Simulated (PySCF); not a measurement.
## ²⁹Si chemical shifts

- GFN2-xTB structure
- σ from GIAO-PBE0/pcSseg-1
- run in PySCF 2.14
- one computed conformer, isolated molecule, one averaged value for each set of equivalent atoms, non-relativistic Hamiltonian

Shieldings were converted by a linear fit to measured shifts: ²⁹Si: δ = 279.94 − 0.822σ (rms 8.9 ppm, 72 shifts, 25.8 ppm with the 6 outliers that the fit left out vs TMS, solution or neat liquid). A few per cent of atoms miss by over 2 rms, more outside the fitted compound classes.

(1) Give the ²⁹Si shifts of `O=C(C/C=C\[SiH3])N[SiH3]`, `C#C/C=C1\C(=C)C[C@H]1[SiH2]Cl`, `C=C[C@@H]1OC[SiH2]1`, `CC#C[Si@H](C)O`, `C#CC[C@H](CC=C)N[SiH3]`.

(2) Order these by ²⁹Si shift, lowest first.
A. C=C1CC/C1=C\C[SiH2]N
B. C#C[SiH2]N(C)CCC=C
C. C=C1CCO[SiH2]1

Answers

(1) 
```
                                                 compound                                       environment  δ (ppm)
[O:1]=[C:2]([CH2:3]/[CH:4]=[CH:5]\[SiH3:6])[NH:7][SiH3:8]                     Si8: silicon bonded to N, 3 H    -63.4
[O:1]=[C:2]([CH2:3]/[CH:4]=[CH:5]\[SiH3:6])[NH:7][SiH3:8]                     Si6: silicon bonded to C, 3 H    -81.0
                            C#C/C=C1\C(=C)C[C@H]1[SiH2]Cl                      silicon bonded to C, Cl, 2 H    -20.3
                                      C=C[C@@H]1OC[SiH2]1  silicon bonded to 2 C, 2 H, in a 4-membered ring    -21.0
                                           CC#C[Si@H](C)O                       silicon bonded to 2 C, O, H    -34.1
                                   C#CC[C@H](CC=C)N[SiH3]                          silicon bonded to N, 3 H    -53.4
```

(2) B (-52.2 ppm, silicon bonded to C, N, 2 H), A (-40.6 ppm, silicon bonded to C, N, 2 H), C (-21.1 ppm, silicon bonded to C, O, 2 H, in a 5-membered ring).

Timing: 8 timed runs behind this (PBE0/pcSseg-1 NMR shielding; inputs of 14 to 22 atoms) took 22 s to 2.5 min of wall time each (median 71 s), on one thread of various Arm Neoverse and Intel Xeon processors. The hosts were shared, so the times are rough.
